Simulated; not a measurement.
The numbers below are computed, except where a source is named.
All-electron atom: Fr IV in [Hg] 6p4.

Level of theory: scalar-relativistic Kohn-Sham, BLYP, spin-polarised, spherical densities, point nucleus; open shells are filled with parallel spins first (spin-orbit coupling, left out, can overturn this in heavy ions) (a radial shooting solver on a logarithmic mesh with Libxc functionals).

Energy parts (eV):
total: -660085.03
kinetic: 760670.59
electron-nucleus: -1656389.17
Hartree: 247284.57
exchange-correlation: -11651.02

Orbitals (lengths in bohr, moments of r in powers of bohr; r(max) is where P^2 peaks; r(90%) holds 90 % of the orbital's charge):
| orbital | occ. | eigenvalue (eV) | r(90%) | <1/r> | r(max) |
|---|---|---|---|---|---|
| 1s up | 1 | -101457.5 | 0.0272 | 111.6 | 0.008941 |
| 1s down | 1 | -101457.4 | 0.0272 | 111.6 | 0.008941 |
| 2s up | 1 | -18583.22 | 0.0969 | 26.25 | 0.05249 |
| 2s down | 1 | -18583.20 | 0.0969 | 26.25 | 0.05249 |
| 2p up | 3 | -15705.61 | 0.0934 | 22.50 | 0.04426 |
| 2p down | 3 | -15705.56 | 0.0934 | 22.50 | 0.04426 |
| 3s up | 1 | -4604.739 | 0.235 | 9.709 | 0.1482 |
| 3s down | 1 | -4604.701 | 0.235 | 9.709 | 0.1482 |
| 3p up | 3 | -3794.189 | 0.245 | 8.639 | 0.1497 |
| 3p down | 3 | -3794.147 | 0.245 | 8.639 | 0.1497 |
| 3d up | 5 | -3032.051 | 0.230 | 8.065 | 0.1221 |
| 3d down | 5 | -3032.011 | 0.230 | 8.065 | 0.1221 |
| 4s up | 1 | -1134.937 | 0.501 | 4.212 | 0.3315 |
| 4s down | 1 | -1134.874 | 0.501 | 4.212 | 0.3315 |
| 4p up | 3 | -869.7769 | 0.542 | 3.747 | 0.3519 |
| 4p down | 3 | -869.7100 | 0.542 | 3.747 | 0.3519 |
| 4d up | 5 | -583.1589 | 0.580 | 3.380 | 0.3561 |
| 4d down | 5 | -583.0849 | 0.580 | 3.380 | 0.3561 |
| 4f up | 7 | -272.0063 | 0.622 | 3.019 | 0.3141 |
| 4f down | 7 | -271.9261 | 0.622 | 3.019 | 0.3141 |
| 5s up | 1 | -249.5700 | 1.06 | 1.844 | 0.7033 |
| 5s down | 1 | -249.3977 | 1.06 | 1.844 | 0.7034 |
| 5p up | 3 | -171.1988 | 1.21 | 1.590 | 0.7821 |
| 5p down | 3 | -171.0283 | 1.21 | 1.590 | 0.7823 |
| 5d up | 5 | -85.1656 | 1.52 | 1.274 | 0.9066 |
| 5d down | 5 | -84.8609 | 1.51 | 1.278 | 0.9062 |
| 6s up | 1 | -55.0515 | 2.43 | 0.7598 | 1.563 |
| 6s down | 1 | -53.7751 | 2.42 | 0.7648 | 1.553 |
| 6p up | 3 | -37.2871 | 2.97 | 0.6156 | 1.869 |
| 6p down | 1 | -35.8766 | 3.00 | 0.6140 | 1.864 |
| 7s up | 0 | -19.3734 | 5.13 | 0.3486 | 3.480 |
| 7s down | 0 | -18.9906 | 5.21 | 0.3414 | 3.529 |
| 5f up | 0 | -16.7725 | 3.51 | 0.6137 | 1.562 |
| 5f down | 0 | -15.7530 | 3.64 | 0.6098 | 1.515 |

The highest occupied level is 6p down at -35.877 eV. The density falls to 0.001 e/bohr^3 at r = 3.77 bohr. Spin moment in Bohr magnetons: 2. For comparison, the ionisation energy in NIST's Atomic Spectra Database is 39 eV (theoretical). In exact Kohn-Sham theory the highest level is minus the ionisation energy, but local and semilocal functionals leave it too shallow, through self-interaction and a potential that decays too fast; potentials with the right tail come closer.

Time and hardware: the run behind this took 0.37 s of wall time on one thread (processor not recorded).
